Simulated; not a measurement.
Values are calculated unless marked as measured or tabulated.
The nobelium ion No99+, configuration [He] 2s1. Level of theory: scalar-relativistic Kohn-Sham, PBE, spin-polarised, spherical densities, finite nucleus; open shells are filled with parallel spins first (spin-orbit coupling, left out, can overturn this in heavy ions); Fermi nuclear charge, rms radius 5.9 fm (estimated from 0.836 A^(1/3) + 0.57 fm) (a radial shooting solver on a logarithmic mesh with Libxc functionals).

Unscreened Slater integrals over Kohn-Sham orbitals (cm^-1). They are taken over the spin-up orbitals.

| integral | value |
|---|---|
| F0(2s,2s) | 4236800 |
| F0(2s,1s) | 6112300 |
| G0(2s,1s) | 705010 |
| F0(1s,1s) | 1.8390e+07 |

The calculation behind this took 0.06 s on one thread (processor not recorded).
